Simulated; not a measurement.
Reaction (redistribution): `[CH3][AlH][SiH2]Br` + `S=C[CH2][GeH3]` → `[CH3][AlH][CH2][GeH3]` + `S=C[SiH2]Br`

Calculated with an electronic-structure code (gas phase, PBE0-D4/def2-TZVP geometries, no zero-point term in ΔE). CBS: MP2 limit from def2 TZ/QZ plus the TZ coupled-cluster correction, frozen cores. For Br, Ge outer-core shells are correlated without core-valence functions, which leaves a few kJ/mol of doubt a bond. Scalar relativity is left out up to krypton. One conformer a species, not always the lowest. Close contacts that the SMILES don't draw, and that count in the energies: Br···Al 2.67 Å in `[CH3][AlH][SiH2]Br`.

| species | CCSD(T)/CBS(def2) energy (Eh) |
| --- | --- |
| `[CH3][AlH][SiH2]Br` | -3146.11518 |
| `S=C[CH2][GeH3]` | -2553.57019 |
| `[CH3][AlH][CH2][GeH3]` | -2399.64792 |
| `S=C[SiH2]Br` | -3300.04247 |

**Question.** Work out ΔE.

**Answer.** ΔE = (-2399.64792) + (-3300.04247) − (-3146.11518) − (-2553.57019) = -0.00502 Eh = -3.2 kcal/mol.

Largest T1 diagnostic among the species: 0.015.

From PBE to PBE0 (25 % exact exchange), in def2-TZVPP and without D4, ΔE moves by −1.3 kcal/mol. In def2-TZVPP, CCSD(T) changes the Hartree–Fock value by +3.3 kcal/mol (the triples alone add +0.8 kcal/mol) and MP2 changes it by +2.3 kcal/mol.

Wall-clock times of runs on species here (7 to 13 atoms): PBE0-D4/def2-TZVPP single point (4 runs), 4.4 to 6 s each; CCSD(T)/def2-TZVPP single point (4 runs), 2.4 to 4.6 min each. They ran on 2 to 4 threads of Arm Neoverse N1 or Arm Neoverse V1. The hosts were shared with other jobs. The program was a development build.
